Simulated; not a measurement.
Results of a calculation; reference values are marked as such.
Species: Lr. Configuration: [Rn] 5f14 7s2 7p1.

Level of theory: Dirac Kohn-Sham, BLYP, spin-unpolarised, spherical densities, finite nucleus; open shells fill j = l - 1/2 first; Fermi nuclear charge, rms radius 5.95 fm (estimated from 0.836 A^(1/3) + 0.57 fm) (a radial shooting solver on a logarithmic mesh with Libxc functionals).

Energy parts (eV):
| part | energy |
|---|---|
| total | -1026631.36 |
| kinetic | 1351172.89 |
| electron-nucleus | -2737747.81 |
| Hartree | 376157.50 |
| exchange-correlation | -16213.94 |

Orbitals (lengths in bohr, moments of r in powers of bohr; <r^-3> diverges for s and p1/2; r(max) is where P^2 peaks):
| orbital | occ. | eigenvalue (eV) | <1/r> | <r^-3> | <r> | r(max) | small-component weight |
|---|---|---|---|---|---|---|---|
| 1s1/2 | 2 | -153264.1 | 152.6 | - | 0.01143 | 0.006496 | 1.67e-01 |
| 2s1/2 | 2 | -29942.46 | 39.72 | - | 0.04704 | 0.04045 | 4.03e-02 |
| 2p1/2 | 2 | -29046.16 | 39.88 | - | 0.03732 | 0.02771 | 4.06e-02 |
| 2p3/2 | 4 | -22214.59 | 26.01 | 53720 | 0.04918 | 0.03820 | 3.25e-02 |
| 3s1/2 | 2 | -7819.750 | 14.21 | - | 0.1234 | 0.1151 | 1.40e-02 |
| 3p1/2 | 2 | -7395.656 | 14.16 | - | 0.1149 | 0.1056 | 1.41e-02 |
| 3p3/2 | 4 | -5775.925 | 10.47 | 14020 | 0.1361 | 0.1261 | 1.16e-02 |
| 3d3/2 | 4 | -5109.461 | 10.38 | 2524 | 0.1165 | 0.09606 | 1.15e-02 |
| 3d5/2 | 6 | -4805.866 | 9.735 | 1801 | 0.1225 | 0.1013 | 1.10e-02 |
| 4s1/2 | 2 | -2117.593 | 6.092 | - | 0.2656 | 0.2550 | 5.32e-03 |
| 4p1/2 | 2 | -1917.075 | 5.993 | - | 0.2620 | 0.2498 | 5.23e-03 |
| 4p3/2 | 4 | -1471.589 | 4.732 | 3935 | 0.3018 | 0.2882 | 4.30e-03 |
| 4d3/2 | 4 | -1156.112 | 4.561 | 681.3 | 0.2947 | 0.2746 | 4.08e-03 |
| 4d5/2 | 6 | -1078.498 | 4.334 | 470.8 | 0.3059 | 0.2850 | 3.87e-03 |
| 4f5/2 | 6 | -662.7555 | 4.103 | 123.9 | 0.2873 | 0.2364 | 3.53e-03 |
| 4f7/2 | 8 | -640.8184 | 4.018 | 114.0 | 0.2926 | 0.2408 | 3.44e-03 |
| 5s1/2 | 2 | -496.1329 | 2.782 | - | 0.5359 | 0.5156 | 1.89e-03 |
| 5p1/2 | 2 | -411.3981 | 2.672 | - | 0.5498 | 0.5242 | 1.79e-03 |
| 5p3/2 | 4 | -292.9207 | 2.183 | 1038 | 0.6329 | 0.5998 | 1.42e-03 |
| 5d3/2 | 4 | -169.1267 | 1.965 | 155.8 | 0.6867 | 0.6307 | 1.19e-03 |
| 5d5/2 | 6 | -151.7916 | 1.871 | 105.2 | 0.7147 | 0.6539 | 1.11e-03 |
| 6s1/2 | 2 | -71.7607 | 1.155 | - | 1.176 | 1.074 | 4.62e-04 |
| 6p1/2 | 2 | -45.9027 | 1.029 | - | 1.302 | 1.156 | 3.74e-04 |
| 6p3/2 | 4 | -27.4824 | 0.8133 | 146.4 | 1.589 | 1.380 | 2.47e-04 |
| 5f5/2 | 6 | -14.5521 | 1.367 | 15.80 | 0.9770 | 0.7560 | 6.37e-04 |
| 5f7/2 | 8 | -11.8992 | 1.321 | 13.99 | 1.013 | 0.7726 | 6.02e-04 |
| 7s1/2 | 2 | -5.9653 | 0.3753 | - | 3.357 | 2.836 | 5.15e-05 |
| 7p1/2 | 1 | -2.2452 | 0.2774 | - | 4.527 | 3.637 | 2.66e-05 |
| 7p3/2 | 0 | -1.2416 | 0.2148 | 7.610 | 5.820 | 4.643 | 1.59e-05 |

The highest occupied level is 7p1/2 at -2.245 eV. Summed over all electrons, <r^2> = 96.97 bohr^2, which gives a Langevin (diamagnetic) susceptibility term of -76.8 x 10^-6 cm^3/mol. The electron density at the nucleus is 1.575e+07 e/bohr^3.

The calculation behind this took 3.6 s (wall time) on one thread (processor not recorded).
